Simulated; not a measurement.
Species: the palladium ion Pd+. Configuration: [Kr] 4d9.

All-electron calculation, scalar-relativistic Kohn-Sham, PBE, spin-unpolarised, spherical densities, finite nucleus; Fermi nuclear charge, rms radius 4.5318 fm. Program: a radial shooting solver on a logarithmic mesh with Libxc functionals.

Energy parts (hartree):
total: -5045.45938
kinetic: 5233.21443
electron-nucleus: -12173.74139
Hartree: 2038.63731
exchange-correlation: -143.56974

Orbitals (lengths in bohr, moments of r in powers of bohr; <r^-3> diverges for s and p1/2):
| orbital | occ. | eigenvalue (hartree) | <r^2> | <r^-3> |
|---|---|---|---|---|
| 1s | 2 | -888.4735 | 0.001371 | - |
| 2s | 2 | -130.0755 | 0.02256 | - |
| 2p | 6 | -116.6644 | 0.01777 | 3504 |
| 3s | 2 | -23.79303 | 0.1646 | - |
| 3p | 6 | -19.38420 | 0.1666 | 618.1 |
| 3d | 10 | -12.38125 | 0.1526 | 84.12 |
| 4s | 2 | -3.55282 | 1.013 | - |
| 4p | 6 | -2.29557 | 1.242 | 99.17 |
| 4d | 9 | -0.53706 | 2.617 | 7.438 |
| 5s | 0 | -0.40576 | 9.561 | - |
| 5p | 0 | -0.22969 | 16.37 | 5.439 |

The highest occupied level is 4d at -14.614 eV. Summed over all electrons, <r^2> = 36.04 bohr^2, which gives a Langevin (diamagnetic) susceptibility term of -28.5 x 10^-6 cm^3/mol. The density falls to 0.001 e/bohr^3 at r = 3.67 bohr. For comparison, the ionisation energy in NIST's Atomic Spectra Database is 19.4 eV (semi-empirical). In exact Kohn-Sham theory the highest level is minus the ionisation energy, but local and semilocal functionals leave it too shallow, through self-interaction and a potential that decays too fast; potentials with the right tail come closer. The electron density at the nucleus is 1.36e+05 e/bohr^3 (large components only).

Beside tabulated values, note that spin-unpolarised runs miss the spin-polarisation part of the exchange energy of open shells.

Timing: the calculation behind this took 0.1 s (wall time) on one thread (processor not recorded).
